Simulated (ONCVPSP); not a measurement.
# Th: one change to an ONCV potential, before and after

ONCVPSP 4.0.1 input, shortened (lines: element, Z, core and valence counts, functional; n l f; lmax; l rc ep ncon nbas qcut; lloc lpopt rc5 dvloc0; l nproj debl; icmod fcfact rcfact), PBE, scalar-relativistic:

```
  Th 90.00   13    4        4      upf
    1    0    2.00
    2    0    2.00
    2    1    6.00
    3    0    2.00
    3    1    6.00
    3    2   10.00
    4    0    2.00
    4    1    6.00
    4    2   10.00
    4    3   14.00
    5    0    2.00
    5    1    6.00
    5    2   10.00
    6    0    2.00
    6    1    6.00
    6    2    2.00
    7    0    2.00
    3
    0    2.55    0.00    3    8    4.70
    1    1.90    0.00    3    6    4.10
    2    3.15    0.00    4    8    2.70
    3    3.15    0.07    3    6    3.40
    4    1    1.80    0.00
    0    2    3.10
    1    1    2.00
    2    2    2.70
    3    2    1.20
    1    0.30    0.00
```

In the f channel the program set the typed energies aside and used -0.140, 1.060 Ha.

Change: s: qcut 3.9; p: qcut 3.4; d: qcut 2.3; f: qcut 2.9.

Cutoffs: the cutoffs (Ha) at which the residual kinetic energy of the hardest occupied pseudo-wave falls to 1 and 0.1 mHa per electron; they do not see the model core or the augmentation charge, which bear on the density cutoff. Errors are all-electron minus pseudo energies relative to the spin-unpolarised reference configuration.

**Question.** What does the change do?

**Answer.** The potential gets harder (23 Ha and 41 Ha → 28 Ha and 48 Ha); of the 4 tests that both files solve, the error grows in 2 and shrinks in 1 by more than 15 % and 0.3 meV (median size 12.6 → 14.4 meV); the range in which the f phases agree narrows (upper end 2.4 → 0.3); neither file shows a bound ghost.

```tsv
quantity	base	changed
cutoff, loose	23 Ha	28 Ha
cutoff, tight	41 Ha	48 Ha
loose cutoff by channel	s 7.2 Ha, p 23 Ha, d 4.4 Ha	s 5.4 Ha, p 28 Ha, d 12 Ha
bound ghosts	none	none
GHOST(+) flags under 300 eV	s at 62.3 eV	d at 298.3 eV
error for 6s2 6p6 6d2 7s1, meV [ΔE 6.89 eV]	-4.5	-4.9
error for 6s2 6p6 6d2 7s0, meV [ΔE 19.07 eV]	-20	-24
error for 6s2 6p6 6d1 7s0, meV [ΔE 37.89 eV]	-5.8	-4.5
error for 6s2 6p6 6d2 7s0 7p1, meV [ΔE 10.90 eV]	+82	+101
s: phases at 2.59 bohr within 0.05 rad from the reference energy up to (Ha; the scan ends near 5)	2.0	1.5
p: phases at 1.93 bohr within 0.05 rad from the reference energy up to (Ha; the scan ends near 5)	0.8	0.6
d: phases at 3.19 bohr within 0.05 rad from the reference energy up to (Ha; the scan ends near 5)	4.6	4.3
f: phases at 3.19 bohr within 0.05 rad from the reference energy up to (Ha; the scan ends near 5)	2.4	0.3
rms error of d²Exc/dni dnj with the model core, mHa	1.34	1.61
```

Two timed runs behind this needed 6.9 s of wall time each, on one thread (processor not recorded).
